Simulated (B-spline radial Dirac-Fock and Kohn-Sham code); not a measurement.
**What relativity does to the binding energies of Ac⁴⁵⁺**

System: actinium as Ac⁴⁵⁺, configuration [Kr] 4d8.

Both columns are ΔSCF binding energies of the configuration average from a B-spline atomic structure program: non-relativistic Hartree-Fock with a point nucleus, and Dirac-Fock with a finite nucleus and the Coulomb interaction alone, averaged over the two j levels with weights 2j+1.

```
shell  Hartree-Fock (eV)  Dirac-Fock (eV)  shift (eV)  shift (%)
   1s            96416.6         109526.2   +13109.61     +13.60
   2s            18457.2          22060.9    +3603.68     +19.52
   2p            17879.7          19124.7    +1245.00      +6.96
   3s             6149.0           7101.7     +952.72     +15.49
   3p             5875.1           6249.5     +374.38      +6.37
   4s             2803.2           3118.8     +315.63     +11.26
   4p             2673.6           2803.9     +130.29      +4.87
   4d             2445.7           2454.0       +8.23      +0.34
```

Relativity binds 1s, 2s, 2p, 3s, 3p, 4s, 4p, 4d more strongly, among those listed most of all 2s in relative terms.

Values without a named source are computed, but for edge energies of neutral atoms, which are taken from tables.
